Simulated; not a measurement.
Consider the cleavage of the Al–Zn bond: `[F][Al]([F])[Zn][O][SiH3]` + CH₃OH → `C[O][Al]([F])[F]` + `[SiH3][O][ZnH]`.

Computed with an electronic-structure code on PBE0-D4/def2-TZVP structures; ΔE is electronic, products minus reactants. CBS: MP2 limit from def2 TZ/QZ plus the TZ coupled-cluster correction, frozen cores. This one scheme is used for every species. DFT in def2-TZVPP. Scalar relativity is left out up to krypton. Each species was taken in one conformer, which may not be the lowest.

```tsv
level	ΔE (kJ/mol)
B2PLYP	-81.2
PBE0	-64.5
```

What does CCSD(T)/CBS give? (Estimate.)

The calculation gave: -75.7 kJ/mol. The listed levels differ from it by -5.5, 11.2 kJ/mol.

Largest T1 diagnostic among the species: 0.016.

At CCSD(T), def2-SVP lies −7.2 kJ/mol from the extrapolated value and def2-TZVPP −7.0 kJ/mol. From PBE to PBE0 (25 % exact exchange), in def2-TZVPP and without D4, ΔE moves by −5.5 kJ/mol. Leaving LDA and LC-ωPBE aside and taking each functional with its dispersion term where it has one, the values, not all of them listed here, spread over 22.6 kJ/mol, from CAM-B3LYP-D4 to PBE-D4. LDA lies −9.8 kJ/mol from PBE without D4.

CCSD(T)/CBS has its own doubt, a few kJ/mol, so smaller differences from it don't rank the levels.

Wall times of runs on species here (6 to 9 atoms): PBE0-D4/def2-TZVPP single point (4 runs), 1.2 to 2.6 s each on 2 to 4 threads, plus one NVIDIA H100 GPU for one of the runs; CCSD(T)/def2-TZVPP single point (2 runs), 6.5 to 91 s each on 2 threads. The processor was AMD EPYC 7R13 (where recorded). Some hosts and some GPUs were shared with other jobs. The program was a development build.
